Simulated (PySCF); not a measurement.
Ground-state electric properties of a mixed set of molecules.

All values: CAM-B3LYP/def2-SVPD (PySCF) at PBE0-D3(BJ)/def2-SVP geometries, gas phase, one conformer each. Core orbitals are frozen in the response; Δα² is half the sum of the squared differences of the principal polarisabilities. The calculation is non-relativistic, for arsenic and bromine too.

**Question.** Rank by vertical ionisation energy (ΔSCF), highest first.
A. `F[C@@H](Cl)Br`
B. `C/C=C/SC`
C. `CN[Si@H](N)C#N`
D. `C1CC2CCC1CC2`
E. `CCc1ccsc1`
F. `Brc1ccccc1`

**Answer.** A (11.25 eV), D (10.00 eV), C (9.60 eV), F (9.05 eV), E (8.64 eV), B (7.90 eV).

**Question.** Rank by mean static polarisability, highest first.
A. `P[SiH](P)N1CCCC1`
B. `C/C=C/SC`
C. `Brc1ccccc1`
D. `C1CC2CCC1CC2`
E. `F[C@@H](Cl)Br`
F. `[SiH3][As]([SiH3])[SiH3]`

**Answer.** A (20.01 Å³), F (18.13 Å³), C (13.28 Å³), D (12.84 Å³), B (11.16 Å³), E (7.49 Å³).

**Question.** Rank by HOMO–LUMO gap, highest first.
A. `CN[Si@H](N)C#N`
B. `C1CC2CCC1CC2`
C. `F[C@@H](Cl)Br`
D. `[SiH3][As]([SiH3])[SiH3]`
E. `BrC1=CC=CC=C1`
F. `C/C=C/SC`

**Answer.** B (10.55 eV), C (9.91 eV), A (9.47 eV), D (9.06 eV), E (8.70 eV), F (8.36 eV).

All values together:

| SMILES | formula | μ (D) | HOMO (eV) | LUMO (eV) | α (Å³) | Δα (Å³) | electrons | α per electron (Å³) | ΔSCF removal energy (eV) |
| --- | --- | --- | --- | --- | --- | --- | --- | --- | --- |
| [SiH3][As]([SiH3])[SiH3] | AsH9Si3 | 0.38 | -8.49 | 0.57 | 18.13 | 3.81 | 84 | 0.216 | 9.11 |
| CN[Si@H](N)C#N | C2H7N3Si | 4.42 | -8.80 | 0.66 | 10.19 | 2.65 | 54 | 0.189 | 9.60 |
| C/C=C/SC | C4H8S | 1.49 | -7.10 | 1.26 | 11.16 | 7.17 | 48 | 0.232 | 7.90 |
| F[C@@H](Cl)Br | CHBrClF | 1.23 | -10.05 | -0.14 | 7.49 | 2.96 | 68 | 0.110 | 11.25 |
| P[SiH](P)N1CCCC1 | C4H13NP2Si | 1.72 | -7.53 | 0.83 | 20.01 | 4.98 | 88 | 0.227 | 7.96 |
| Brc1ccccc1 | C6H5Br | 1.79 | -8.31 | 0.39 | 13.28 | 8.50 | 76 | 0.175 | 9.05 |
| CCc1ccsc1 | C6H8S | 0.92 | -7.96 | 0.73 | 12.96 | 5.97 | 60 | 0.216 | 8.64 |
| C1CC2CCC1CC2 | C8H14 | 0.00 | -9.32 | 1.24 | 12.84 | 0.19 | 62 | 0.207 | 10.00 |

Conformers: `[CH3:1][NH:2][Si@H:3]([NH2:4])[C:5]#[N:6]` with C1–N2–Si3–N4 -157°, N2–Si3–N4–H 62° and -145°; `[CH3:1]/[CH:2]=[CH:3]/[S:4][CH3:5]` with C2–C3–S4–C5 180°; `[PH2:1][SiH:2]([PH2:3])[N:4]1[CH2:5][CH2:6][CH2:7][CH2:8]1` with H–P1–Si2–P3 -159° and -66°, P1–Si2–P3–H 164° and 71°, P1–Si2–N4–C5 154°, Si2–N4–C5–C6 179°, N4–C5–C6–C7 27°, C5–C6–C7–C8 -39°, C6–C7–C8–N4 37°; `[CH3:1][CH2:2][c:3]1[cH:4][cH:5][s:6][cH:7]1` with C1–C2–C3–C4 74°.

**Question.** By how much does the ΔSCF value exceed −ε(HOMO) over the species that have both?

**Answer.** By 0.43 to 1.20 eV, 0.74 eV on average, over 8 species.

Run times: 8 timed runs behind this (TDDFT CAM-B3LYP/def2-SVPD; inputs of 5 to 22 atoms) needed 39 s to 8.9 min of wall time each (median 2.2 min), on one thread of various AMD EPYC, Arm Neoverse and Intel Xeon processors (where recorded). Some hosts were shared with other jobs, which can slow a run.
